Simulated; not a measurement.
Results at the PBE0-D4/def2-TZVP geometry: HOMO energy (B3LYP/def2-TZVPP) -7.49 eV; HOMO energy (ωB97M-V/def2-TZVPP) -9.92 eV; LUMO energy (PBE/def2-TZVPP) -2.88 eV.

Each molecule was computed in one conformer, which needn't be the lowest.

**Question.** Which molecule gave them?
A. `[Br][Al]1[CH2]O[CH2]1`
B. `C[O][AlH][SiH2][SiH3]`
C. `OC[B](Cl)[GeH3]`
D. `[CH3][Zn][CH2]F`

**Answer.** C. The others give `[Br][Al]1[CH2]O[CH2]1`: -7.22, -9.84, -1.95; `C[O][AlH][SiH2][SiH3]`: -7.14, -9.31, -2.29; `[CH3][Zn][CH2]F`: -6.89, -9.32, -1.16.

B3LYP here is the variant with VWN-RPA as its local correlation; programs differ in this.

Wall time of a run on species here: PBE0-D4/def2-TZVP vibrational analysis, 67 s. It ran on 4 threads (processor not recorded). Development build of the program.
